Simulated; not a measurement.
CHOS, charge +1, singlet, geometry from GFN2-xTB; PBE0/6-31G.

This input is right and runs as meant.

Here is a job for the program.
Input:
```yaml
crystal:
  periodic: [false, false, false]
  atoms:
    - {symbol: O, position_ang: [1.65943916, -0.41995957, 0.20770173]}
    - {symbol: C, position_ang: [0.57320951, -0.15369142, 0.08329200]}
    - {symbol: S, position_ang: [-0.95546310, 0.29395335, -0.18938823]}
    - {symbol: H, position_ang: [-1.42736083, -0.42142851, 0.86884578]}
basis:
  gaussian:
    orbitals: 6-31G
hamiltonian:
  xc: pbe0
total_charge: 1
```

It converges to -511.39378 Eh.

Edit:
```diff
   atoms:
-    - {symbol: O, position_ang: [1.65943916, -0.41995957, 0.20770173]}
+    - {symbol: O, position: [1.65943916, -0.41995957, 0.20770173]}
```

Predict the outcome of the edited job.

position was typed without its unit. The program stops before any SCF cycle: `Error: invalid value for 'crystal.atoms': an atom of a molecule in open space has symbol and position_ang alone`.

Edit:
```diff
 crystal:
-  periodic: [false, false, false]
+  periodic: [true, true, true]
   atoms:
```

What does the program do after this edit?

periodic was left true beside a Gaussian basis. The program stops before any SCF cycle: `Error: YAML parse error: error: line 2 column 3: crystal: missing field 'lattice' (a structure is typed as 'lattice' and 'atoms', a molecule's as 'atoms' in Å alone, or read from a run's directory, 'checkpoint')`.

Edit:
```diff
 crystal:
-  periodic: [false, false, false]
   atoms:
```

Predict the outcome of the edited job.

periodic was left out. The program stops before any SCF cycle: `Error: YAML parse error: error: line 2 column 3: crystal: missing field 'lattice' (a structure is typed as 'lattice' and 'atoms', a molecule's as 'atoms' in Å alone, or read from a run's directory, 'checkpoint')`.

Edit:
```diff
 total_charge: 1
+accuracy: tight
```

What does the program do after this edit?

accuracy has a value that isn't offered. The program stops before any SCF cycle: `Error: YAML parse error: error: line 14 column 1: unknown variant 'tight', expected one of low, medium, high`.
